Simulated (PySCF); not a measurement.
C3H9NSi. Atoms are numbered in the order given.

```xyz
14

N      2.1197    -0.2369    -0.3346
Si     0.5609     0.3443     0.1106
C     -0.9477     0.3924    -1.0423
C     -1.7742    -0.0667     0.1876
C     -0.6711    -0.7555     1.0341
H      2.2591    -1.0977    -0.8486
H      2.9166     0.3823    -0.4071
H      0.8040     1.6605     0.7794
H     -1.2783     1.3107    -1.5490
H     -0.8903    -0.4139    -1.7937
H     -2.6418    -0.7050    -0.0491
H     -2.1643     0.8127     0.7264
H     -0.7859    -0.7229     2.1271
H     -0.5515    -1.8103     0.7325
```
Charge 0, spin multiplicity 1.

Geometry optimised at PBE0-D3(BJ)/def2-SVP. Other conformers were not sampled.

All values below come from PBE/def2-TZVP (PySCF).

Atomic charges (e):

```tsv
atom	Mulliken	IAO	Löwdin	meta-Löwdin
N1	-0.61	-0.83	-0.25	-0.71
Si2	0.37	1.00	0.18	0.82
C3	-0.31	-0.59	-0.36	-0.48
C4	-0.16	-0.26	-0.29	-0.20
C5	-0.30	-0.58	-0.35	-0.48
H6	0.22	0.27	0.15	0.23
H7	0.23	0.28	0.16	0.24
H8	-0.05	-0.14	-0.03	-0.11
H9	0.11	0.15	0.12	0.12
H10	0.09	0.14	0.14	0.11
H11	0.10	0.14	0.12	0.11
H12	0.10	0.14	0.14	0.11
H13	0.11	0.15	0.13	0.12
H14	0.09	0.14	0.14	0.11
```

Task: Give the Mayer and Wiberg (Löwdin basis) orders of the bonds. (An estimate is asked for; the answer gives what the named calculation found.)

Result: 
| bond | Mayer | Wiberg |
|---|---|---|
| N1–Si2 | 1.16 | 1.56 |
| Si2–C3 | 0.96 | 1.06 |
| C3–C4 | 0.98 | 1.21 |
| Si2–C5 | 0.99 | 1.07 |
| C4–C5 | 0.98 | 1.21 |
| N1–H6 | 0.92 | 0.96 |
| N1–H7 | 0.92 | 0.96 |
| Si2–H8 | 0.93 | 0.88 |
| C3–H9 | 0.94 | 0.88 |
| C3–H10 | 0.93 | 0.86 |
| C4–H11 | 0.94 | 0.87 |
| C4–H12 | 0.95 | 0.85 |
| C5–H13 | 0.94 | 0.88 |
| C5–H14 | 0.93 | 0.85 |
